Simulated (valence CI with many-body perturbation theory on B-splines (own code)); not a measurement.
## Mc CXI: magnetic and hyperfine properties of the levels

Computed by configuration interaction combined with many-body perturbation theory (CI+MBPT): three valence electrons over a frozen Dirac-Fock core [He], radial functions for each j: 11 s, 11 p, 9 d, 7 f, 5 g, 2 h, 1 i, with the one-electron correlation potential Σ1, the two-electron term Σ2, the three-electron term Σ3, Breit, model QED; selected CI, second order for the rest (own B-spline code, finite nucleus).

No measured spectrum was set against this ion. As an estimate, large intervals hold to a few tenths of a per cent, small ones and those within an open d or f shell to about a per cent. The start configuration was taken from a lighter ion of the sequence.

A/g_I is the dipole constant over the nuclear g factor μ/I (μ in nuclear magnetons, uniformly magnetised nucleus), B/Q the quadrupole constant per barn. Both hold the static response of the core; the bare values leave it out. Large factors of s and p1/2 electrons are usually good to 5 to 10 %; those of open d and f shells near neutrality can be off by tens of per cent, and small factors of p3/2, d and f electrons come from cancelling terms and can be off by a factor of two or in sign, in half-filled shells by more. B is blank for J = 1/2, where it vanishes, and for nearly pure S terms. Energies count from the lowest level.

Levels are named by their leading jj configuration (3d3/2^4 stands for four electrons in 3d with j = 3/2), which in mixed levels can hold well under half, so a name can repeat and another be missing. Letters in brackets count levels of one name in rising energy.

```tsv
Level	E (Ry)	g	A/g_I (MHz)	A/g_I bare	B/Q (MHz/b)	B/Q bare
(2s^2 2p1/2) J=1/2	0.0	0.512	1.42e+08	1.42e+08		
(2s 2p1/2^2) J=1/2	34.6	1.868	3.23e+08	3.19e+08		
(2s^2 2p3/2) J=3/2	979.9	1.241	3750000	3820000	8420000	8430000
(2s 2p1/2 2p3/2) J=3/2 [a]	999.2	1.555	6.48e+07	6.41e+07	6440000	6440000
(2s 2p1/2 2p3/2) J=5/2	1001.5	1.220	9.56e+07	9.50e+07	7980000	7990000
(2s 2p1/2 2p3/2) J=3/2 [b]	1013.4	0.911	3850000	4310000	3930000	3930000
(2s 2p1/2 2p3/2) J=1/2	1014.0	1.274	-1.50e+08	-1.48e+08		
(2p1/2^2 2p3/2) J=3/2	1048.1	1.244	3540000	3720000	8260000	8270000
(2s 2p3/2^2) J=5/2	1982.4	1.361	6.82e+07	6.77e+07	399000	400000
(2s 2p3/2^2) J=1/2	1998.3	1.846	3.26e+08	3.23e+08		
(2s 2p3/2^2) J=3/2	1998.6	1.118	-6.08e+07	-6.01e+07	-325000	-325000
(2p1/2 2p3/2^2) J=3/2	2019.6	1.387	-2.44e+07	-2.41e+07	163000	163000
(2p1/2 2p3/2^2) J=5/2	2020.2	1.095	3.15e+07	3.16e+07	-9940	-9950
(2p1/2 2p3/2^2) J=1/2	2029.5	0.511	1.43e+08	1.43e+08		
(2s^2 3s) J=1/2	2476.6	1.938	9.60e+07	9.53e+07		
(2s^2 3p1/2) J=1/2	2486.4	0.625	4.47e+07	4.47e+07		
(2s 2p1/2 3s) J=1/2 [a]	2494.7	2.325	2.05e+08	2.03e+08		
(2s 2p1/2 3s) J=3/2	2496.6	1.437	1.88e+08	1.86e+08	-276000	-276000
(2s 2p1/2 3p1/2) J=1/2 [a]	2501.9	0.173	7040000	7820000		
(2s 2p1/2 3s) J=1/2 [b]	2503.5	0.527	1.68e+08	1.68e+08		
(2s 2p1/2 3p1/2) J=3/2	2503.6	0.991	1.71e+08	1.70e+08	-263000	-263000
(2s 2p1/2 3p1/2) J=1/2 [b]	2514.0	1.813	3.31e+08	3.28e+08		
(2p1/2^2 3s) J=1/2	2535.7	1.942	9.53e+07	9.44e+07		
(2p1/2^2 3p1/2) J=1/2	2541.6	0.603	4.53e+07	4.52e+07		
(2s^2 3p3/2) J=3/2	2776.2	1.292	1220000	1260000	2890000	2890000
(2s^2 3d3/2) J=3/2	2782.8	0.760	832000	836000	577000	579000
(2s 2p1/2 3p3/2) J=3/2 [a]	2793.9	1.401	1.76e+07	1.74e+07	2810000	2820000
(2s 2p1/2 3p3/2) J=5/2	2796.0	1.250	9.45e+07	9.38e+07	2600000	2600000
(2s 2p1/2 3p3/2) J=3/2 [b]	2797.2	1.153	4.70e+07	4.68e+07	839000	839000
(2s 2p1/2 3p3/2) J=1/2	2797.6	1.363	-1.54e+08	-1.53e+08		
(2s 2p1/2 3d3/2) J=3/2 [a]	2799.6	0.591	-1.87e+07	-1.84e+07	545000	547000
(2s 2p1/2 3d3/2) J=5/2	2801.8	0.931	9.43e+07	9.36e+07	313000	314000
(2s 2p1/2 3d3/2) J=3/2 [b]	2803.2	1.043	8.23e+07	8.15e+07	327000	328000
(2s 2p1/2 3d3/2) J=1/2	2803.8	0.472	-1.55e+08	-1.54e+08		
(2p1/2^2 3p3/2) J=3/2	2832.9	1.291	1110000	1160000	2840000	2840000
(2p1/2^2 3d3/2) J=3/2	2837.9	0.758	662000	661000	546000	548000
(2s^2 3d5/2) J=5/2	2840.3	1.162	248000	248000	524000	526000
(2s 2p1/2 3d5/2) J=5/2 [a]	2857.1	1.284	1.87e+07	1.84e+07	514000	516000
(2s 2p1/2 3d5/2) J=7/2	2859.2	1.169	6.72e+07	6.67e+07	244000	246000
(2s 2p1/2 3d5/2) J=5/2 [b]	2860.6	1.041	8620000	8690000	591000	592000
```

Cost: the calculation behind this took 1.9 min (wall time) on one thread of Arm Neoverse V1. The host was shared with other jobs, which can slow a run.
